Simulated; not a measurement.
Spin states of [H8N3Si3]+, started from a rough xTB geometry. Each multiplicity (1, 3) was relaxed separately from this start (or a copy with other small noise):

```xyz
14

N      0.7210    -1.5509     0.1424
Si     1.8051    -0.3347    -0.1744
N      1.1706     1.2419    -0.2520
Si    -0.5081     1.7175    -0.0017
N     -1.4884     0.2386    -0.1302
Si    -1.1174    -1.4269     0.2359
H      1.0709    -2.4671     0.2488
H      3.2335    -0.6052    -0.3746
H      1.8313     1.9609    -0.4436
H     -0.8308     2.5902    -1.0813
H     -0.4981     2.3043     1.3537
H     -2.3780     0.4309    -0.2895
H     -1.5919    -2.2601    -0.8427
H     -1.4195    -1.8394     1.6090
```

Charge 1. Energies are electronic, without zero-point terms. Only these multiplicities were tried. The multiplicity alone is fixed; the spatial state is the one that the search reached.

Q: Give the order of the spin states from PBE0/def2-TZVP (unrestricted).

A: Singlet < triplet. The singlet lies lowest; the triplet follows 67.3 kcal/mol above it.

| state | ΔE (kcal/mol) | <S²> | point group | bonding | Hessian |
|---|---|---|---|---|---|
| singlet | 0.0 | 0.00 | Cs | same bonds | minimum |
| triplet | 67.3 | 2.01 | Cs | same bonds | minimum |

- singlet: Distances (Å): N1–Si2 1.647, N1–Si6 1.794, N1–H7 1.015, Si2–N3 1.647, Si2–H8 1.467, N3–Si4 1.794, N3–H9 1.015, Si4–N5 1.718 (the first ones only); angles (°): Si2–N1–Si6 124.8, Si2–N1–H7 117.6, Si6–N1–H7 117.6, N1–Si2–N3 118.9, N1–Si2–H8 120.5, N3–Si2–H8 120.5, Si2–N3–Si4 124.8, Si2–N3–H9 117.6 (the first ones only).
- triplet: Distances (Å): N1–Si2 1.765, N1–Si6 1.786, N1–H7 1.018, Si2–N3 1.766, Si2–H8 1.484, N3–Si4 1.786, N3–H9 1.018, Si4–N5 1.719 (the first ones only); angles (°): Si2–N1–Si6 122.9, Si2–N1–H7 117.9, Si6–N1–H7 118.6, N1–Si2–N3 94.2, N1–Si2–H8 108.8, N3–Si2–H8 108.8, Si2–N3–Si4 122.9, Si2–N3–H9 117.9 (the first ones only).
